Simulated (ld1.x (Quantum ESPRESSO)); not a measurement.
## Scattering properties, PAW potential for Zr

```
Element                 : Zr
Generator               : ld1.x (Quantum ESPRESSO) 7.5
Type                    : PAW
Functional              : PBE
Relativity              : scalar-relativistic
Frozen core             : [Ar] 3d10
Valence charge          : 12
Reference configuration : 4s2 4p6 4d2 5s2 5p0
Partial waves           : 4s (bound): rcut 1.80, rcutus 2.20 bohr; 5s (bound): rcut 1.80, rcutus 2.20 bohr; 4p (bound): rcut 1.95, rcutus 2.75 bohr; 5p (bound, empty): rcut 1.95, rcutus 2.75 bohr; 4d (bound): rcut 1.50, rcutus 2.05 bohr; 4d channel at 3 Ry: rcut 1.50, rcutus 2.05 bohr
Local potential         : all-electron potential smoothed inside 1.60 bohr (lloc = -1)
Core correction         : a·sin(br)/r model core, default radius (ld1.x builds one for every PAW set, though the input has nlcc=.false.)
Augmentation charge     : BESSEL, radius 1.50 bohr
```

The phase is arctan(r·u′/u) with u = r·R(r), unwrapped; energies in Ry, scanned from -6 to 5 Ry. A pole is an energy at which the radial function vanishes at the test radius. The pseudo phase is shifted by a multiple of π to meet the all-electron one at the reference energy, and phase errors are pseudo minus all-electron; the curves can meet again beyond the range given. Levels narrower than the energy grid can be missing from the lists of poles.

**Question.** For each channel, where are the poles, and over which energies does the pseudopotential scatter like the atom?

**Answer.**

```csv
channel,radius (bohr),reference energy (Ry),"poles, all-electron","poles, pseudo",unbroken range about the reference energy with phases within 0.05 rad,phase error 1 Ry above the reference energy (rad)
s,2.98,-0.33,"-3.98, 1.81","-3.98, 1.82",below 4.7,+0.000
p,2.98,-0.11,"-2.32, 2.84","-2.31, -1.72, 1.98",-1.2 to 0.3,-0.185
d,2.98,-0.26,"0.16, 4.76","0.16, 4.77",the whole range,+0.000
```

The ghost test of this file was not conclusive. Its overlap operator is not positive definite in a basis up to 400 Ry (lowest eigenvalue p -0.70, d -0.15), so the file is unfit for use: the generalised eigenproblem breaks down once the basis is large enough, and its test numbers describe a broken file.

Phases in the p channel:

```
E (Ry)  all-electron  pseudo
 -6.00         1.425   4.571
 -5.48         1.417   4.564
 -4.96         1.408   4.556
 -4.44         1.396   4.546
 -3.92         1.380   4.534
 -3.40         1.356   4.516
 -2.88         1.305   4.478
 -2.36        -1.466   1.680
 -1.84        -1.780  -1.527
 -1.32        -1.848  -1.909
 -0.80        -1.936  -1.956
 -0.28        -2.107  -2.109
  0.24        -2.617  -2.653
  0.76        -3.852  -4.057
  1.28        -4.388  -4.525
  1.80        -4.566  -4.678
  2.32        -4.655  -4.764
  2.84        -4.713  -4.831
  3.36        -4.760  -4.900
  3.88        -4.805  -4.990
  4.40        -4.859  -5.139
  4.92        -4.940  -5.463
```

The calculation behind this took 1.9 s of wall time on one thread (processor not recorded).
